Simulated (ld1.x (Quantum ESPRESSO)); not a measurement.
At: one change to an ultrasoft potential, before and after

```json
{
 "Element": "At (Z = 85)",
 "Generator": "ld1.x (Quantum ESPRESSO) 7.5",
 "Type": "ultrasoft",
 "Functional": "PBE",
 "Relativity": "scalar-relativistic",
 "Frozen core": "[Xe] 4f14",
 "Valence charge": "17",
 "Reference configuration": "5d10 6s1.5 6p5.5",
 "Partial waves": "6s (bound): rcut 1.55, rcutus 1.80 bohr; 6s channel at 0.3 Ry: rcut 1.55, rcutus 1.80 bohr; 6p (bound): rcut 1.60, rcutus 2.15 bohr; 6p channel at 1.5 Ry: rcut 1.60, rcutus 2.15 bohr; 5d (bound): rcut 1.15, rcutus 1.40 bohr; 5d channel at 1.5 Ry: rcut 1.15, rcutus 1.40 bohr",
 "Local potential": "all-electron potential smoothed inside 1.70 bohr (lloc = -1)",
 "Core correction": "none",
 "Augmentation charge": "PSQ, radius 1.25 bohr"
}
```

Change: functional LDA (PZ).

Cutoffs: the cutoffs (Ry, on a coarse ladder) from which the occupation-weighted sum of valence levels, in a spherical-Bessel basis at the reference potential, stays within 10 and 1 mRy of its value at 400 Ry; they do not see the model core or the augmentation charge, which bear on the density cutoff. Errors are all-electron minus pseudo energies relative to the spin-unpolarised reference configuration.

Question: What does the change do?

Answer: The potential gets neither clearly harder nor softer (80 Ry and 140 Ry → 80 Ry and 140 Ry); both files keep a bound ghost (s); the number of tests with a reliable result goes from 7 to 9; of the 7 tests that both files solve, the error grows in 2 and shrinks in 3 by more than 15 % and 0.3 meV (median size 2.1 → 2.0 meV).

| quantity | base | changed |
| --- | --- | --- |
| cutoff, loose | 80 Ry | 80 Ry |
| cutoff, tight | 140 Ry | 140 Ry |
| bound ghosts | s | s |
| error for 5d10 6s2 6p5, meV [ΔE -6.39 → -6.45 eV] | +0.8 | -0.4 |
| error for 5d10 6s2 6p4, meV [ΔE 4.09 → 4.24 eV] | -3.0 | -4.2 |
| error for 5d10 6s2 6p3, meV [ΔE 22.79 → 23.21 eV] | -11 | -11 |
| error for 5d10 6s2 6p2, meV [ΔE 50.42 → 51.16 eV] | -26 | -28 |
| error for 5d10 6s1 6p6, meV [ΔE 6.47 → 6.53 eV] | -1.4 | -2.0 |
| error for 5d9 6s2 6p5, meV [ΔE 39.98 → 40.06 eV] | -2.1 | -0.7 |
| error for 5d10 6s2 6p5.3, meV [ΔE -8.07 → -8.18 eV] | +1.4 | +0.3 |
| s: phases at 2.34 bohr within 0.05 rad from the reference energy up to (Ry; the scan ends near 5) | 4.7 | 4.7 |
| p: phases at 2.34 bohr within 0.05 rad from the reference energy up to (Ry; the scan ends near 5) | 3.9 | 3.9 |
| d: phases at 2.34 bohr within 0.05 rad from the reference energy up to (Ry; the scan ends near 5) | to the end of the scan | to the end of the scan |
| lowest overlap eigenvalue by channel | s 0.41, p 0.45, d 0.41 | s 0.41, p 0.45, d 0.42 |

 A true bound ghost makes a file unfit for plane-wave use even where its test errors are small: the radial tests pick states by their node count and pass the ghost by.

Cost: of two timed runs behind this, the shorter needed 2.5 s of wall time and the longer 3 s, on one thread (processor not recorded).
